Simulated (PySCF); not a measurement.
**Substituent effects on chemical shifts**

Parent skeleton `[CH:1]#[C:2][CH:3]([CH3:4])[SiH2:5][CH3:6]`; one hydrogen on atom 3 is replaced by X. Hydrogens on one atom are averaged.

- geometry from GFN2-xTB
- PBE0/pcSseg-1 with gauge-including orbitals
- code: PySCF
- gas phase, a single conformation, no relativistic terms, fast rotation and ring inversion assumed for equivalent nuclei

Scale: TMS for ¹³C (σref 186.93) and ²⁹Si (σref 349.16) and ¹H (σref 31.72) (reference shieldings calculated alike).

Known members:
```json
{"X": "C(S)CH3", "C1": "85.0", "C2": "91.5", "C3": "53.2", "C4": "28.9", "Si5": "0.1", "C6": "-6.9", "H(C1)": "2.37", "H(C4)": "1.89", "H(Si5)": "4.20"}
{"X": "COOH", "C1": "79.9", "C2": "88.4", "C3": "29.7", "C4": "21.8", "Si5": "-17.2", "C6": "-8.6", "H(C1)": "1.94", "H(C4)": "1.63", "H(Si5)": "4.40"}
{"X": "NMe2", "C1": "81.8", "C2": "87.5", "C3": "45.6", "C4": "26.9", "Si5": "-24.0", "C6": "-10.2", "H(C1)": "1.96", "H(C4)": "1.49", "H(Si5)": "4.28"}
{"X": "Cl", "C1": "84.9", "C2": "90.4", "C3": "51.6", "C4": "32.2", "Si5": "-23.7", "C6": "-8.1", "H(C1)": "2.39", "H(C4)": "1.91", "H(Si5)": "4.29"}
{"X": "ethynyl", "C1": "76.9", "C2": "90.4", "C3": "14.7", "C4": "27.5", "Si5": "-23.0", "C6": "-8.2", "H(C1)": "1.75", "H(C4)": "1.64", "H(Si5)": "4.24"}
```

Four more derivatives gave (δ, ppm):
```csv
compound,C1,C2,C3,C4,Si5,C6,H(C1),H(C4),H(Si5)
1,84.2,84.9,55.4,19.8,-29.9,-6.7,2.09,1.81,4.65
2,85.8,92.3,42.5,30.4,-44.9,-7.5,2.31,1.84,4.38
3,79.6,89.4,29.1,21.9,-31.2,-6.8,1.76,1.41,4.25
4,79.2,94.6,30.5,25.1,-30.2,-8.6,1.88,1.53,4.16
```

**Question.** Their substituents are CHF2, N(SiH3)2, SO3H, isopropenyl. Which is which?

**Answer.** 1: X = SO3H (C#C[C@@](C)([SiH2]C)S(=O)(=O)O); 2: X = N(SiH3)2 (C#C[C@@](C)([SiH2]C)N([SiH3])[SiH3]); 3: X = CHF2 (C#C[C@](C)([SiH2]C)C(F)F); 4: X = isopropenyl (C#C[C@@](C)([SiH2]C)C(=C)C).

Timing: 9 timed runs behind this (PBE0/pcSseg-1 NMR shielding; inputs of 16 to 24 atoms) took 48 s to 2.8 min of wall time each (median 1.8 min), on one thread of Arm Neoverse N1 or Intel Xeon at 2.5 GHz. The hosts were shared with other jobs, which can slow a run.
